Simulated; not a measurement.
`BS[SiH2]BC` and `CB[SiH2]C` differ in one atom or group.

PBE0-D4/def2-TZVP geometries, multiplicity 1. Each molecule was computed in one conformer, which needn't be the lowest.

```csv
property,`BS[SiH2]BC`
HOMO–LUMO gap (B3LYP/def2-TZVPP) / eV,5.16
HOMO–LUMO gap (PBE/def2-TZVPP) / eV,3.47
LUMO energy (PBE/def2-TZVPP) / eV,-3.01
HOMO energy (B3LYP/def2-TZVPP) / eV,-7.39
LUMO energy (ωB97M-V/def2-TZVPP) / eV,-0.12
size of the dipole moment (ωB97M-V/def2-TZVPP) / D,1.97
```

(1) What does the change do to each property? (Estimate.)

Results:

(1) Computed: 
| property | `CB[SiH2]C` | shift |
| --- | --- | --- |
| HOMO–LUMO gap (B3LYP/def2-TZVPP) / eV | 5.57 | 0.41 |
| HOMO–LUMO gap (PBE/def2-TZVPP) / eV | 3.74 | 0.27 |
| LUMO energy (PBE/def2-TZVPP) / eV | -2.65 | 0.36 |
| HOMO energy (B3LYP/def2-TZVPP) / eV | -7.43 | -0.04 |
| LUMO energy (ωB97M-V/def2-TZVPP) / eV | 0.28 | 0.40 |
| size of the dipole moment (ωB97M-V/def2-TZVPP) / D | 1.33 | -0.64 |

Dipoles are sizes alone; their direction can turn.

B3LYP here is the variant with VWN-RPA as its local correlation; programs differ in this.

Positive LUMOs are unbound, so they and the gaps depend on the basis.

Wall-clock times of runs on species here (13 atoms): PBE0-D4/def2-TZVPP single point (2 runs), 2 to 6.5 s each; wB97M-V/def2-TZVPP single point (2 runs), 8.5 to 24 s each; PBE0-D4/def2-TZVP relaxation (2 runs), 27 s to 2 min each. They ran on 4 threads of Arm Neoverse N1 or Arm Neoverse V2. The hosts were shared, and the program was a development build.
